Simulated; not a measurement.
The gradient vanishes at this geometry of O2W (point group C2v).

```xyz
3

W     -0.3681     0.0000    -0.5929
O      1.3178     0.0000    -0.4075
O     -0.9496     0.0000     1.0004
```
Charge 0, spin multiplicity 1.

Problem. A frequency calculation with PBE/def2-TZVP with def2 ECPs, restricted follows. What does it show?

Solution. Minimum. Harmonic wavenumbers (cm⁻¹): 369, 993, 1044. Spin–orbit coupling is left out, which matters for heavy atoms. The multiplicity was held at 1; other spin states were not compared, and one may lie lower.
